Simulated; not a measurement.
The same ligand exchange along the group B, Al, Ga, In.

Isolated molecules relaxed with PBE0-D4/def2-TZVP; ΔE leaves out vibrations. CCSD(T)/CBS adds triple-zeta CCSD(T) − MP2 to the extrapolated MP2 energy (def2 sets, frozen cores). This one scheme is used for every species. def2 core potentials past Kr. For Ga, In outer-core shells are correlated without core-valence functions, which leaves a few kJ/mol of doubt a bond. Scalar relativity is left out up to krypton. Each species was taken in one conformer, which may not be the lowest.

| reaction | CCSD/CBS(def2) (kcal/mol) | CCSD(T)/CBS(def2) (kcal/mol) |
| --- | --- | --- |
| `CSB(Cl)Cl` + H–F → `FB(Cl)Cl` + CH₃SH | -12.6 | -11.0 |
| `C[S][Al]([Cl])[Cl]` + H–F → `[F][Al]([Cl])[Cl]` + CH₃SH | -16.7 | -15.5 |
| `C[S][Ga]([Cl])[Cl]` + H–F → `[F][Ga]([Cl])[Cl]` + CH₃SH | 5.1 | 6.0 |
| `C[S][In]([Cl])[Cl]` + H–F → `[F][In]([Cl])[Cl]` + CH₃SH | 10.8 | 11.5 |

Largest T1 diagnostic: 0.014, for `[F][In]([Cl])[Cl]`.

Wall times of runs on species here: PBE0-D4/def2-TZVP vibrational analysis (10 runs), 1.2 s to 4.3 min each. They ran on 2 to 4 threads of various AMD EPYC, Arm Neoverse and Intel Xeon processors (where recorded). Some shared hosts; development build.
